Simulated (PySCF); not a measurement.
Isomers of C2H5F3OSi.

All values: CAM-B3LYP/def2-SVPD (PySCF) at GFN2-xTB geometries, gas phase, one conformer each. Core orbitals are frozen in the response; Δα² is half the sum of the squared differences of the principal polarisabilities.

**Question.** Rank by mean static polarisability, lowest first.
A. `[F:1][CH:2]([F:3])[O:4][C@@H:5]([F:6])[SiH3:7]` with F1–C2–O4–C5 73°, C2–O4–C5–F6 65°
B. `[CH3:1][O:2][Si:3]([F:4])([F:5])[CH2:6][F:7]` with C1–O2–Si3–F4 -173°, O2–Si3–C6–F7 22°
C. `[OH:1][CH2:2][C:3]([F:4])([F:5])[SiH2:6][F:7]` with H–O1–C2–C3 164°, O1–C2–C3–F4 95°, C2–C3–Si6–F7 -51°

**Answer.** B (7.57 Å³), C (8.25 Å³), A (8.83 Å³).

**Question.** Rank by HOMO energy, highest first.
A. `[CH3:1][O:2][Si:3]([F:4])([F:5])[CH2:6][F:7]` with C1–O2–Si3–F4 -173°, O2–Si3–C6–F7 22°
B. `[F:1][SiH2:2][O:3][CH2:4][CH:5]([F:6])[F:7]` with F1–Si2–O3–C4 60°, Si2–O3–C4–C5 167°, O3–C4–C5–F6 159°
C. `[CH3:1][O:2][SiH2:3][C:4]([F:5])([F:6])[F:7]` with C1–O2–Si3–C4 180°
D. `[OH:1][CH2:2][C:3]([F:4])([F:5])[SiH2:6][F:7]` with H–O1–C2–C3 164°, O1–C2–C3–F4 95°, C2–C3–Si6–F7 -51°
E. `[CH3:1][CH2:2][O:3][Si:4]([F:5])([F:6])[F:7]` with C1–C2–O3–Si4 180°

**Answer.** D (-10.09 eV), C (-10.32 eV), A (-10.50 eV), B (-10.71 eV), E (-10.93 eV).

**Question.** Rank by dipole moment, highest first.
A. `[CH3:1][CH2:2][O:3][Si:4]([F:5])([F:6])[F:7]` with C1–C2–O3–Si4 180°
B. `[CH3:1][O:2][Si:3]([F:4])([F:5])[CH2:6][F:7]` with C1–O2–Si3–F4 -173°, O2–Si3–C6–F7 22°
C. `[F:1][CH:2]([F:3])[O:4][C@@H:5]([F:6])[SiH3:7]` with F1–C2–O4–C5 73°, C2–O4–C5–F6 65°
D. `[CH3:1][O:2][SiH2:3][C:4]([F:5])([F:6])[F:7]` with C1–O2–Si3–C4 180°
E. `[OH:1][CH2:2][C:3]([F:4])([F:5])[SiH2:6][F:7]` with H–O1–C2–C3 164°, O1–C2–C3–F4 95°, C2–C3–Si6–F7 -51°
F. `[CH3:1][Si@H:2]([OH:3])[C:4]([F:5])([F:6])[F:7]` with C1–Si2–O3–H -67°

**Answer.** D (4.12 D), A (3.28 D), F (2.77 D), E (2.45 D), C (2.17 D), B (1.76 D).

All values together:

| SMILES | μ (D) | HOMO (eV) | LUMO (eV) | α (Å³) | Δα (Å³) |
| --- | --- | --- | --- | --- | --- |
| CO[SiH2]C(F)(F)F | 4.12 | -10.32 | 0.56 | 8.42 | 1.55 |
| OCC(F)(F)[SiH2]F | 2.45 | -10.09 | 0.58 | 8.25 | 1.28 |
| CCO[Si](F)(F)F | 3.28 | -10.93 | 0.70 | 7.38 | 1.70 |
| F[SiH2]OCC(F)F | 1.30 | -10.71 | 0.99 | 8.06 | 1.73 |
| CO[Si](F)(F)CF | 1.76 | -10.50 | 0.77 | 7.57 | 1.38 |
| C[Si@H](O)C(F)(F)F | 2.77 | -10.38 | 0.58 | 8.32 | 0.93 |
| FC(F)O[C@@H](F)[SiH3] | 2.17 | -10.52 | 0.92 | 8.83 | 2.08 |

Conformers: `[CH3:1][O:2][SiH2:3][C:4]([F:5])([F:6])[F:7]` with C1–O2–Si3–C4 180°; `[OH:1][CH2:2][C:3]([F:4])([F:5])[SiH2:6][F:7]` with H–O1–C2–C3 164°, O1–C2–C3–F4 95°, C2–C3–Si6–F7 -51°; `[CH3:1][CH2:2][O:3][Si:4]([F:5])([F:6])[F:7]` with C1–C2–O3–Si4 180°; `[F:1][SiH2:2][O:3][CH2:4][CH:5]([F:6])[F:7]` with F1–Si2–O3–C4 60°, Si2–O3–C4–C5 167°, O3–C4–C5–F6 159°; `[CH3:1][O:2][Si:3]([F:4])([F:5])[CH2:6][F:7]` with C1–O2–Si3–F4 -173°, O2–Si3–C6–F7 22°; `[CH3:1][Si@H:2]([OH:3])[C:4]([F:5])([F:6])[F:7]` with C1–Si2–O3–H -67°; `[F:1][CH:2]([F:3])[O:4][C@@H:5]([F:6])[SiH3:7]` with F1–C2–O4–C5 73°, C2–O4–C5–F6 65°.

Time and hardware: 7 timed runs behind this (TDDFT CAM-B3LYP/def2-SVPD; inputs of 12 atoms) took 65 to 80 s of wall time each (median 72 s), on one thread of Arm Neoverse N1. The hosts were shared, so the times are rough.
